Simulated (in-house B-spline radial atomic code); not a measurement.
**Ionising Sg⁵⁺ with different functionals**

Computed with a B-spline radial code for spherical atoms: four-component Dirac-Coulomb Hamiltonian, Fermi nucleus of rms radius 5.96664 fm, spin-restricted, spherical fractional occupations for the functionals, and exact exchange of hybrids averaged over the configuration. The ionisation energy is the difference of two self-consistent energies, [Rn] 5f14 6d1 → [Rn] 5f14, without Breit or QED terms; ε is the level of the shell that loses the electron (mean over j). The electron is taken from both j subshells in proportion to 2j + 1, so the result is a j average, not the step between ground levels.

```tsv
method	rung	ΔSCF (eV)	-ε(6d) (eV)
BHandHLYP	global hybrid	58.16	55.19
PBE0	global hybrid	58.04	53.50
CAM-B3LYP	range-separated hybrid	58.32	55.21
wB97X	range-separated hybrid	57.59	55.77
```

Q: Among the functionals, which spreads more, the ΔSCF values or the orbital energies?

A: The orbital energies: ΔSCF values span about 0.73 eV and the orbital energies 2.27 eV.

Q: How do they compare with the NIST value?

A: NIST lists 59.3 eV ± 0.5 (semi-empirical, ground level to ground level). Errors run from -1.71 to -0.98 eV. The correlated functionals all miss on the same side by more than they spread, so the cause is common to them (Breit-QED terms, spin polarisation, the choice among j levels, multiplet and fine-structure energies, or a listed next ion that isn't the cheapest removal here) and closeness doesn't rank the functionals.

Timing: 4 timed runs behind this took 3.5 to 16 s of wall time each, on one thread (processor not recorded).
